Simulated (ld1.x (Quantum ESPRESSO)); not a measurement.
# rhenium (Re): excitation energies, all-electron against PAW

rhenium, PAW, made with ld1.x (Quantum ESPRESSO) 7.5 (LDA (PZ), fully relativistic). Core [Kr] 4d10 4f14, reference 5s2 5p6 5d5 6s2 6p0. Waves: 5s (bound): rcut 1.45, rcutus 1.65 bohr; 6s (bound): rcut 1.45, rcutus 1.65 bohr; 5p (bound): rcut 1.65, rcutus 1.95 bohr; 6p (bound, empty): rcut 1.65, rcutus 1.95 bohr; 5d (bound): rcut 1.80, rcutus 2.00 bohr; 5d channel at 3.6 Ry: rcut 1.80, rcutus 2.00 bohr. Local part: all-electron potential smoothed inside 1.45 bohr (lloc = -1). Core correction: Bessel-smoothed model core inside 1.60 bohr. Augmentation charge: PSQ, inside the norm-conserving radii.

Open shells are filled in proportion to 2j + 1 (rel_dist='average').

Energies are relative to the spin-unpolarised reference configuration 5s2 5p6 5d5 6s2 6p0; without spin polarisation the order of configurations can differ from experiment.

| valence configuration | charge | ΔE all-electron (eV) | error AE − PS (meV) |
| --- | --- | --- | --- |
| 5s2 5p6 5d5 6s1 6p0 | +1 | 9.520 | 0.0 |
| 5s2 5p6 5d5 6s0 6p0 | +2 | 26.200 | -0.1 |
| 5s2 5p6 5d4 6s0 6p0 | +3 | 53.638 | -6.5 |
| 5s2 5p6 5d4 6s2 6p0 | +1 | 10.194 | -2.3 |
| 5s2 5p6 5d5 6s1 6p1 | 0 | 4.820 | +0.2 |
| 5s2 5p6 5d5 6s0 6p2 | 0 | 9.944 | +0.7 |
| 5s2 5p6 5d5 6s0 6p1 | +1 | 15.364 | +0.4 |

Levels in the configuration 5s2 5p6 5d5 6s0 6p1:

```json
{"level": "5s j=1/2", "all-electron (eV)": "-94.649", "pseudo (eV)": "-94.647"}
{"level": "5p j=1/2", "all-electron (eV)": "-64.577", "pseudo (eV)": "-64.576"}
{"level": "5p j=3/2", "all-electron (eV)": "-53.474", "pseudo (eV)": "-53.473"}
{"level": "5d j=3/2", "all-electron (eV)": "-15.110", "pseudo (eV)": "-15.110"}
{"level": "5d j=5/2", "all-electron (eV)": "-14.153", "pseudo (eV)": "-14.153"}
{"level": "6p j=1/2", "all-electron (eV)": "-8.669", "pseudo (eV)": "-8.669"}
{"level": "6p j=3/2", "all-electron (eV)": "-7.714", "pseudo (eV)": "-7.714"}
```

The ghost test of this file was not conclusive.

Timing: the run behind this needed 2.5 s on one thread (processor not recorded).
